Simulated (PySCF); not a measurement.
Isomers C$_{3}$H$_{11}$ClSi$_{3}$:

A. `[SiH3]/C=C(\Cl)[SiH2]C[SiH3]`
B. SMILES C=C(C)[SiH2][Si@H]([SiH3])Cl
C. SMILES [SiH3][C@@H]1CC[Si@H]1[SiH2]Cl

Spectrum 1. ¹H NMR (500 MHz, computed): δ 5.28 (m, 1H), 5.26 (m, 1H), 4.97 (m, 1H), 3.94 (d, 3H), 2.65 (m, 1H), 2.33 (m, 1H), 1.89 (m, 1H), 1.88 (m, 1H), 1.49 (m, 1H). ¹³C{¹H} NMR (computed): δ 28.7 (CH2), 11.0 (CH2), 5.2 (CH).

Spectrum 2. ¹H NMR (500 MHz, computed): δ 5.95 (br s, 1H), 5.89 (m, 1H), 5.02 (br s, 1H), 4.48 (m, 1H), 4.38 (m, 1H), 3.71 (d, 3H), 2.09 (s, 3H). ¹³C{¹H} NMR (computed): δ 151.6 (C), 137.0 (CH2), 29.6 (CH3).

Spectrum 3. ¹H NMR (500 MHz, computed): δ 6.77 (q, 1H), 4.60 (t, 2H), 4.18 (d, 3H), 3.94 (t, 3H), 0.04 (m, 2H). ¹³C{¹H} NMR (computed): δ 167.4 (C), 144.4 (CH), -13.3 (CH2).

Relativity neglected, isolated molecule, averaged over atoms made equivalent by symmetry, fast rotation or ring inversion, one computed conformer. Structure optimised with GFN2-xTB; σ from GIAO-PBE0/pcSseg-1; PySCF 2.14.0 with density-fitted response routines.

References, each an isolated molecule treated in the same way: ¹H, ¹³C against TMS. Where no couplings were computed, multiplicities follow the n + 1 count of equivalent neighbours, and m marks all less simple cases (inequivalent or close neighbours, rings, F or P nearby). Shifts are as computed. Against solution values, carbons near 30 ppm lie about +3 ppm off and those near 130 ppm about +5 ppm; carbons on Cl a further +6 ppm. Of 1211 compounds with measured shifts, 218 miss one by over three times the rms of a fit or turn the order of signals round; such compounds aren't used in these exercises. Carbons bonded to Cl come out too deshielded.

**Question.** Which spectrum belongs to which compound?

**Answer.** 1–C, 2–B, 3–A.

- Spectrum 1 (C): 3 ¹³C signals; δC 28.7 is an sp3 CH2 in a ring; δC 11.0 is an sp3 CH2 bonded to Si.
- Spectrum 2 (B): 3 ¹³C signals; δC 151.6 is a fully substituted alkene carbon; δC 137.0 is a terminal =CH2 carbon.
- Spectrum 3 (A): 3 ¹³C signals; δC 144.4 is an alkene CH; δC -13.3 is an sp3 CH2 bonded to 2 Si.

Timing: 3 timed runs behind this (PBE0/pcSseg-1 NMR shielding; inputs of 18 atoms) took 38 to 85 s of wall time each, on one thread of Arm Neoverse N1 or Arm Neoverse V1. The hosts were shared with other jobs.
